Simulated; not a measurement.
Program: an electronic-structure code.

Input file:

```yaml
crystal:
  lattice:
    - [5.727565, 0.0, 0.0]
    - [4.295674, 7.440325, 0.0]
    - [0.0, 0.0, 19.014806]
  atoms:
    - { symbol: Al, position: [0.0, 0.0, 0.0525906] }
    - { symbol: Al, position: [0.5, 0.0, 0.0525906] }
    - { symbol: Al, position: [0.0, 0.3333333, 0.0525906] }
    - { symbol: Al, position: [0.5, 0.3333333, 0.0525906] }
    - { symbol: Al, position: [0.0, 0.6666667, 0.0525906] }
    - { symbol: Al, position: [0.5, 0.6666667, 0.0525906] }
    - { symbol: Al, position: [0.16655439, 0.1114736, 0.17639884] }
    - { symbol: Al, position: [0.66687183, 0.11160328, 0.17562916] }
    - { symbol: Al, position: [0.16550585, 0.44357862, 0.17492526] }
    - { symbol: Al, position: [0.66752267, 0.44228216, 0.17497358] }
    - { symbol: Al, position: [0.17176056, 0.77712809, 0.1743662] }
    - { symbol: Al, position: [0.66583705, 0.77960492, 0.17448269] }
    - { symbol: Al, position: [-0.17769914, 0.22058541, 0.30018041] }
    - { symbol: Al, position: [0.32380015, 0.22483807, 0.29740022] }
    - { symbol: Al, position: [-0.17759072, 0.55892688, 0.29257273] }
    - { symbol: Al, position: [0.32687379, 0.55340969, 0.29522414] }
    - { symbol: Al, position: [-0.15947427, 0.8886179, 0.29232277] }
    - { symbol: Al, position: [0.32602503, 0.8951413, 0.29657848] }
    - { symbol: Al, position: [0.03898375, 0.02470523, 0.43359949] }
    - { symbol: Al, position: [0.56227949, -0.01992111, 0.41357654] }
    - { symbol: Al, position: [-0.07397515, 0.37232316, 0.41415519] }
    - { symbol: Al, position: [0.46973056, 0.33024663, 0.42829689] }
    - { symbol: Al, position: [0.00622994, 0.66635641, 0.41470107] }
    - { symbol: Al, position: [0.47272376, 0.68147847, 0.41570909] }
    - { symbol: Ni, position: [0.25528322, 0.18474457, 0.48634157] }
magnetization:
  spin_polarized: true
basis:
  ecutwfc: 420.0
kpoints:
  mp_grid: { grid: [4, 3, 1] }
hamiltonian:
  xc: pbesol
scf:
  occupations: { method: gaussian, width: 0.05 }
  lower_state_search: "off"
  max_iter: 93
neb:
  images: 5
  f_tol: 0.05
  initial_path: idpp
  max_iterations: 8
  optimiser: fire
  spring: -5.0
  constraints: [{ sites: [0, 1, 2, 3, 4, 5] }]
  final_atoms:
    - { symbol: Al, position: [0.0, 0.0, 0.0525906] }
    - { symbol: Al, position: [0.5, 0.0, 0.0525906] }
    - { symbol: Al, position: [0.0, 0.3333333, 0.0525906] }
    - { symbol: Al, position: [0.5, 0.3333333, 0.0525906] }
    - { symbol: Al, position: [0.0, 0.6666667, 0.0525906] }
    - { symbol: Al, position: [0.5, 0.6666667, 0.0525906] }
    - { symbol: Al, position: [0.16687182, 0.11160328, 0.17562916] }
    - { symbol: Al, position: [0.66655438, 0.1114736, 0.17639884] }
    - { symbol: Al, position: [0.16752266, 0.44228216, 0.17497358] }
    - { symbol: Al, position: [0.66550584, 0.44357862, 0.17492526] }
    - { symbol: Al, position: [0.16583704, 0.77960492, 0.17448269] }
    - { symbol: Al, position: [0.67176055, 0.77712809, 0.1743662] }
    - { symbol: Al, position: [-0.17619986, 0.22483807, 0.29740022] }
    - { symbol: Al, position: [0.32230085, 0.22058541, 0.30018041] }
    - { symbol: Al, position: [-0.17312622, 0.55340969, 0.29522414] }
    - { symbol: Al, position: [0.32240927, 0.55892688, 0.29257273] }
    - { symbol: Al, position: [-0.17397498, 0.8951413, 0.29657848] }
    - { symbol: Al, position: [0.34052572, 0.8886179, 0.29232277] }
    - { symbol: Al, position: [0.06227948, -0.01992111, 0.41357654] }
    - { symbol: Al, position: [0.53898374, 0.02470523, 0.43359949] }
    - { symbol: Al, position: [-0.03026945, 0.33024663, 0.42829689] }
    - { symbol: Al, position: [0.42602484, 0.37232316, 0.41415519] }
    - { symbol: Al, position: [-0.02727625, 0.68147847, 0.41570909] }
    - { symbol: Al, position: [0.50622993, 0.66635641, 0.41470107] }
    - { symbol: Ni, position: [0.75528321, 0.18474457, 0.48634157] }
  order_check: true
```

Command:

```bash
$ dft run input.yaml --threads 4 --pin off --max-ram 10240MiB --backend cpu --events-out ev --progress --plain --runs-dir out
```

Task: What happens when this is run?

Result: The program refused the input.

```
Error: invalid value for `neb.spring`: must be finite and > 0; got -5 eV/Å²
```

Run time: the PBEsol path search behind this (25 atoms in its input) lasted 0.03 s of wall time on 4 threads of Intel Xeon Platinum 8488C (Sapphire Rapids). The host was shared, so the time is rough. The program was a development build.
